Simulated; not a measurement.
Reactions of H4InNO (`[NH2][InH][OH]`).

Program: an electronic-structure code. Geometries: PBE0-D4/def2-TZVP. ΔE: electronic, gas phase. CCSD(T)/CBS adds triple-zeta CCSD(T) − MP2 to the extrapolated MP2 energy (def2 sets, frozen cores). This one scheme is used for every species. Functionals use def2-TZVPP. B3LYP here is the variant with VWN-RPA as its local correlation; programs differ in this. Open shells (•) are unrestricted, without spin–orbit coupling. Elements past krypton have def2 core potentials. For In outer-core shells are correlated without core-valence functions, which leaves a few kJ/mol of doubt a bond. Scalar relativity is left out up to krypton. Each species was taken in one conformer, which may not be the lowest.

```json
{"reaction": "`[NH2][InH][OH]` + `BBC` → `CB[BH][InH][NH2]` + H₂O", "HF/CBS(def2) (eV)": "0.41", "B2PLYP (eV)": "0.21", "PBE-D4 (eV)": "0.00", "B3LYP-D4 (eV)": "0.14"}
{"reaction": "`[NH2][InH][OH]` + `[ZnH2]` → `[OH][InH][ZnH]` + NH₃", "HF/CBS(def2) (eV)": "-0.72", "B2PLYP (eV)": "-0.66", "PBE-D4 (eV)": "-0.71", "B3LYP-D4 (eV)": "-0.70"}
{"reaction": "`[NH2][InH][OH]` + `N[SiH3]` → `[OH][InH][NH][SiH3]` + NH₃", "HF/CBS(def2) (eV)": "-0.16", "B2PLYP (eV)": "-0.16", "PBE-D4 (eV)": "-0.16", "B3LYP-D4 (eV)": "-0.17"}
{"reaction": "`[NH2][InH][OH]` + `[SiH3]`• → `[NH2][In][OH]`• + SiH₄", "HF/CBS(def2) (eV)": "-0.90", "B2PLYP (eV)": "-1.07", "PBE-D4 (eV)": "-1.08", "B3LYP-D4 (eV)": "-1.12"}
{"reaction": "`[NH2][InH][OH]` + H₂O → `[OH][InH][OH]` + NH₃", "HF/CBS(def2) (eV)": "-0.26", "B2PLYP (eV)": "-0.26", "PBE-D4 (eV)": "-0.26", "B3LYP-D4 (eV)": "-0.26"}
```

Task: Give the CCSD(T)/CBS values in the same order. (Estimate.)

Result: the program gave: 0.13, -0.65, -0.21, -0.97, -0.21 eV.

Largest T1 diagnostic: 0.021, for `[NH2][In][OH]`•.

Wall times of runs on species here (3 to 13 atoms): PBE-D4/def2-TZVPP single point (13 runs), 0.25 to 2.6 s each; PBE0-D4/def2-TZVP vibrational analysis (13 runs), 0.8 s to 2.3 min each. They ran on 2 to 4 threads of various AMD EPYC, Arm Neoverse and Intel Xeon processors (where recorded). Some hosts were shared, and the program was a development build.
